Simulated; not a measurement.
Ra V, configuration [Hg] 6p4. All-electron calculation, Dirac Kohn-Sham, PBEsol, spin-unpolarised, spherical densities, finite nucleus; open shells are shared between the two j in proportion to 2j + 1; Fermi nuclear charge, rms radius 5.7211 fm. Program: a radial shooting solver on a logarithmic mesh with Libxc functionals.

Radial electron density D(r) = 4 pi r^2 rho(r):

| r (bohr) | D(r) (e/bohr) |
|---|---|
| 0.001596 | 33.52 |
| 0.002146 | 47.95 |
| 0.002885 | 66.32 |
| 0.003878 | 87.70 |
| 0.005214 | 109.3 |
| 0.007011 | 126.4 |
| 0.009426 | 133.4 |
| 0.01267 | 128.4 |
| 0.01704 | 118.9 |
| 0.02291 | 121.1 |
| 0.03055 | 143.0 |
| 0.04108 | 166.6 |
| 0.05523 | 159.3 |
| 0.07425 | 136.1 |
| 0.09983 | 147.7 |
| 0.1342 | 159.4 |
| 0.1804 | 115.8 |
| 0.2426 | 98.74 |
| 0.3262 | 112.9 |
| 0.4385 | 74.04 |
| 0.5896 | 39.12 |
| 0.7927 | 30.98 |
| 1.057 | 18.68 |
| 1.421 | 9.146 |
| 1.911 | 4.781 |
| 2.569 | 1.551 |
| 3.454 | 0.2045 |
| 4.644 | 0.008286 |

D(r) has 4 maxima, at r = 0.00958, 0.0449, 0.125, 0.313 bohr, and minima at 0.0192, 0.0792, 0.224 bohr, inside which lie 2.05, 10.93, 30.15 electrons.

The run behind this took 0.24 s on one thread of Arm Neoverse N1. The host was shared with other jobs.
